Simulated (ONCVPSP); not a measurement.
PBE ONCV dataset for Zn, scalar-relativistic all-electron reference.

Input for ONCVPSP 4.0.1:

```
# ATOM AND REFERENCE CONFIGURATION
# atsym  z   nc   nv     iexc    psfile
  Zn 30.00    5    2        4      upf
#
#   n    l    f
    1    0    2.00
    2    0    2.00
    2    1    6.00
    3    0    2.00
    3    1    6.00
    3    2   10.00
    4    0    1.75
#
# PSEUDOPOTENTIAL AND OPTIMIZATION
# lmax
    2
#
#   l,   rc,      ep,       ncon, nbas, qcut
    0    1.45    0.00    4    7    5.70
    1    1.25    0.19    4    9    7.50
    2    1.10    0.00    4    9   11.70
#
# LOCAL POTENTIAL
# lloc, lpopt,  rc(5),   dvloc0
    4    2    0.70    0.00
#
# VANDERBILT-KLEINMAN-BYLANDER PROJECTORs
# l, nproj, debl
    0    2    0.80
    1    2    3.10
    2    1    0.60
#
# MODEL CORE CHARGE
# icmod, fcfact, rcfact
    2    0.25    1.15
#
# LOG DERIVATIVE ANALYSIS
# epsh1, epsh2, depsh
   -2.00    5.00    0.02
#
# OUTPUT GRID
# rlmax, drl
    6.00    0.01
#
# TEST CONFIGURATIONS
# ncnf
    4
# nvcnf
#   n    l    f
    2
    3    2   10.00
    4    0    2.00
#
    2
    3    2   10.00
    4    0    1.00
#
    2
    3    2   10.00
    4    0    0.00
#
    3
    3    2   10.00
    4    0    0.00
    4    1    2.00
#
```

Command:

```bash
oncvpsp.x < Zn.dat > Zn.out
```

Resulting log (shortened: citation, most of the input echo, consistency checks and plot data are left out):

```
ONCVPSP  (Optimized Norm-Conservinng Vanderbilt PSeudopotential)
scalar-relativistic version 4.0.1

#   n    l    f        energy (Ha)
    1    0    2.00    -3.5014731E+02
    2    0    2.00    -4.2649294E+01
    2    1    6.00    -3.6978859E+01
    3    0    2.00    -4.8318460E+00
    3    1    6.00    -3.1477595E+00
    3    2   10.00    -4.5505578E-01
    4    0    1.75    -2.8916845E-01

Reference configufation results
  iterations    31
  all-electron total energy (Ha)   -1.79595521D+03

Begin loop to  construct optimized pseudo wave functions
and semi-local pseudopoentials for all angular momenta

   Wellstate for l =  0  n =  5
     eigenvalue =   0.5108
     asymptotic potential =   1.0108
     half-point radius =  4.5682

Calculating optimized projector #   1

 for l=   0

    Fraction of norm inside rc  0.100951
    Optimizing pswf for qcut=   5.70 a_B^-1,  ecut=  16.22 Ha

optimize: ERROR ps0norm > uunorm, code will stop
```

The run stopped because the continuity conditions at rc already need more norm inside rc than the all-electron wave has, so norm conservation cannot be met.

The run took about 0.3 s on one core of a shared server CPU.
